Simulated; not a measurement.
Numerical settings for the einsteinium ion Es+, [Rn] 5f11 7s1. Calculated with a radial shooting solver on a logarithmic mesh with Libxc functionals: scalar-relativistic Kohn-Sham, LDA (Slater exchange, Perdew-Wang correlation), spin-polarised, spherical densities, finite nucleus; open shells are filled with parallel spins first (spin-orbit coupling, left out, can overturn this in heavy ions); Fermi nuclear charge, rms radius 5.85 fm (estimated from 0.836 A^(1/3) + 0.57 fm). The defaults (mesh step 0.008 in ln r, mesh end at 40 bohr or more with all orbitals vanishing there, Anderson mixing 0.5 over 9 steps, residual threshold near 1e-9 with the energy settled to 1e-9 hartree or 1e-11 of itself, here a cap of 56 iterations) give E = -33778.091 hartree and 7s at -10.097 eV in 16 iterations. Run on one thread of a shared host, so times are rough (Arm Neoverse V1): 0.38 s of CPU time, 0.38 s wall, 16 iterations on 2398 mesh points. Changes against that run (0 stands for a change within the tolerance of the run):

setting	iterations	converged	E (mhartree)	e(7s) (meV)	CPU (s)
mesh step in ln r 0.12	2	no	diverged	-	0.01
mesh step in ln r 0.012	16	yes	0	0	0.26
mesh step in ln r 0.05	16	yes	+0.751	+0.0192	0.08
mesh end (bohr) 1	14	level above zero	+4.3e+05	+1.87e+06	0.28
mesh end (bohr) 400	16	yes	0	0	0.4
residual threshold 0.1	11	yes	0	+0.104	0.31
residual threshold 0.01	11	yes	0	+0.104	0.32
mixing 1.5	16	yes	0	0	0.39
linear mixing, mixing 0.2	56	no	-0.00726	0	1.1
linear mixing, mixing 0.05	56	no	-196	-271	1.3
mixing history 3	18	yes	0	0	0.4
iteration cap 3	3	no	-725	-893	0.1

Settled on a wrong energy, with an occupied level pushed above zero by the early mesh end: mesh end (bohr) 1 (+430 hartree). Apart from these: no run marked as converged misses the energy by more than 1 mhartree. A mesh that ends early acts as a hard wall.
